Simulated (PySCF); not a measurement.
Spectra and structures to be paired. The calculation used PySCF 2.14.0, density-fitted response routines, TDDFT B3LYP/def2-SVPD, vertical, gas phase, core orbitals frozen in the response. Geometries: PBE0-D3(BJ)/def2-SVP; one conformer of each isolated species. Triplets are in the Tamm–Dancoff approximation.

A. `C#CC1=PC(SC)=PC=P1`
B. `C[Si@@H](O[SiH3])C(F)(F)F`
C. `C#CC1=C([C@H](C)C(C)C)OC=C1`
D. `O[SiH2][C@@H]([SiH3])C(F)(F)F`

Lowest singlet levels (six at most, fewer where fewer were computed) with oscillator strengths:

1. 7.03 eV (f 0.000); 7.42 eV (f 0.057); 7.92 eV (f 0.005); 8.05 eV (f 0.005); 8.14 eV (f 0.045); 8.18 eV (f 0.007); T1 6.72 eV
2. 5.27 eV (f 0.171); 5.58 eV (f 0.001); 5.73 eV (f 0.017); 5.81 eV (f 0.000); 5.88 eV (f 0.008); 6.14 eV (f 0.234); T1 3.59 eV
3. 7.14 eV (f 0.000); 7.29 eV (f 0.001); 7.99 eV (f 0.012); 8.05 eV (f 0.004); 8.16 eV (f 0.066); 8.19 eV (f 0.010); T1 6.83 eV
4. 2.72 eV (f 0.016); 3.35 eV (f 0.105); 3.38 eV (f 0.001); 3.55 eV (f 0.008); 3.70 eV (f 0.002); 3.71 eV (f 0.066); T1 2.11 eV

Question: Match each spectrum to its molecule.

Answer: 1 = D, 2 = C, 3 = B, 4 = A.
- A: S1 at 2.72 eV, HOMO→LUMO (84%); Löwdin shares by element: HOMO sulfur 37%, phosphorus 23% or more, carbon 13% or more (atoms not listed hold the other 27%); LUMO phosphorus 38% or more, carbon 29% or more (atoms not listed hold the other 33%); HOMO -6.23 and LUMO -2.89 eV; point group Cs.
- B: S1 at 7.14 eV, HOMO→LUMO (93%); Löwdin shares by element: HOMO oxygen 28%, silicon 12% or more, carbon 11% or more, hydrogen 11% or more (atoms not listed hold the other 38%); LUMO silicon 42%, oxygen 13%, hydrogen 9% or more (atoms not listed hold the other 36%); HOMO -8.63 and LUMO -0.41 eV.
- C: S1 at 5.27 eV, HOMO→LUMO (90%); Löwdin shares by element: HOMO carbon 67% or more (atoms not listed hold the other 33%); LUMO carbon 53% or more, oxygen 13% (atoms not listed hold the other 34%); HOMO -6.16 and LUMO -0.53 eV.
- D: S1 at 7.03 eV, HOMO→LUMO (87%), HOMO-1→LUMO (11%); Löwdin shares by element: HOMO oxygen 28%, silicon 22% or more, hydrogen 20% or more, carbon 11% or more (atoms not listed hold the other 19%); LUMO oxygen 26%, silicon 26% or more, hydrogen 21% or more (atoms not listed hold the other 26%); HOMO -8.78 and LUMO -0.61 eV.
B and D have S1 within 0.11 eV of each other; their strongest listed levels stand at 8.16 eV (f 0.066) and 7.42 eV (f 0.057).

Cost: 4 timed runs behind this (TDDFT B3LYP/def2-SVPD; inputs of 15 to 26 atoms) took 52 s to 9.5 min of wall time each, on 1 to 2 threads of AMD EPYC 9R45 or Arm Neoverse V2. The hosts were shared, so the times are rough.
